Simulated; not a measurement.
Species: N-dimethoxyboranyl-N-methylmethanamine, C4H12BNO2, net charge 0, singlet state. SMILES: COB(OC)N(C)C
Coordinates optimised at B3LYP-D3(BJ)/def2-TZVP:
```
B
O 1 1.3767
O 1 1.3793 2 117.05
C 3 1.4129 1 125.76 2 -150.80
H 4 1.0914 3 108.04 1 137.97
H 4 1.0925 5 108.71 3 121.65
H 4 1.0931 5 108.22 6 118.09
C 2 1.4179 1 120.86 3 7.54
H 8 1.0896 2 107.41 1 173.64
H 8 1.0923 9 109.13 2 -120.69
H 8 1.0925 9 109.20 10 -118.21
N 1 1.4202 2 117.62 8 -172.56
C 12 1.4477 1 124.89 2 -158.59
H 13 1.0859 12 111.30 1 0.97
H 13 1.0967 14 107.37 12 -120.78
H 13 1.0971 14 108.44 15 -115.63
C 12 1.4513 1 121.37 2 11.11
H 17 1.0861 12 110.08 1 10.39
H 17 1.0962 18 108.83 12 -121.28
H 17 1.0972 18 108.37 19 -116.68
```

Property: atomisation energy (electronic, to ground-state atoms), in eV. Cores are frozen in the correlated levels unless marked. UHF or UKS for open shells. Spin-orbit coupling is left out. No relativistic terms. The coupled-cluster limit lacks core correlation, which all-electron functionals hold. CBS marks a two-point X^-3 extrapolation of the correlation energy; Hartree-Fock from the larger set. [CCSD(T)-MP2]/basis is that difference in the basis named.

```
level              program  atomisation energy (eV)
-----------------  -------  -----------------------
PBE/def2-TZVPD     unnamed                    84.81
revPBE/def2-TZVPD  unnamed                    81.71
```

Problem. Estimate the value at RI-MP2/CBS(cc-pVTZ,cc-pVQZ)+[CCSD(T)-MP2]/cc-pVTZ as computed with an electronic-structure code.

Solution. 83.43 eV, so revPBE/def2-TZVPD differs from it by -1.72 eV.
